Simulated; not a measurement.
Cl+, configuration [Ne] 3s2 3p4 (the NIST ground configuration). Calculated with a radial shooting solver on a logarithmic mesh with Libxc functionals: scalar-relativistic Kohn-Sham, OLYP, spin-polarised, spherical densities, finite nucleus; open shells are filled with parallel spins first; Fermi nuclear charge, rms radius 3.3654 fm.

Normalised radial functions P(r) = r R(r), r in bohr:

r,2s down,3p down
0.01116,0.3568,0.0054
0.01259,0.3919,0.0067
0.01419,0.4289,0.0084
0.01613,0.4702,0.0107
0.01819,0.5102,0.0133
0.0205,0.5507,0.0166
0.02312,0.5908,0.0206
0.02607,0.6295,0.0255
0.02939,0.6653,0.0315
0.03314,0.6965,0.0388
0.03736,0.7211,0.0475
0.04212,0.7365,0.0580
0.04788,0.7398,0.0713
0.05398,0.7273,0.0862
0.06086,0.6966,0.1034
0.06862,0.6443,0.1233
0.07737,0.5676,0.1459
0.08724,0.4640,0.1711
0.09836,0.3320,0.1987
0.1109,0.1715,0.2282
0.125,-0.0159,0.2589
0.1421,-0.2410,0.2916
0.1602,-0.4691,0.3207
0.1807,-0.7044,0.3461
0.2037,-0.9357,0.3654
0.2297,-1.1495,0.3758
0.259,-1.3318,0.3742
0.292,-1.4693,0.3577
0.3292,-1.5510,0.3236
0.3712,-1.5697,0.2700
0.4218,-1.5182,0.1902
0.4756,-1.4077,0.0949
0.5363,-1.2478,-0.0181
0.6046,-1.0544,-0.1443
0.6817,-0.8466,-0.2777
0.7686,-0.6434,-0.4112
0.8667,-0.4611,-0.5371
0.9771,-0.3104,-0.6479
1.102,-0.1951,-0.7349
1.252,-0.1091,-0.7926
1.412,-0.0579,-0.8092
1.592,-0.0279,-0.7882
1.795,-0.0121,-0.7330
2.024,-0.0046,-0.6507
2.282,-0.0015,-0.5521
2.572,-0.0004,-0.4488
2.9,-0.0001,-0.3500
3.27,0.0000,-0.2615
3.717,0.0000,-0.1811
4.191,0.0000,-0.1201
4.725,0.0000,-0.0736
5.327,0.0000,-0.0413
6.007,0.0000,-0.0210

2s down: eigenvalue -266.16 eV, 1 radial node at r = 0.124 bohr, <r> = 0.443 bohr, 90 % of the charge inside 0.692 bohr. 3p down: eigenvalue -18.051 eV, 1 radial node at r = 0.527 bohr, <r> = 1.74 bohr, 90 % of the charge inside 2.72 bohr.

The run behind this took 0.14 s on one thread (processor not recorded).
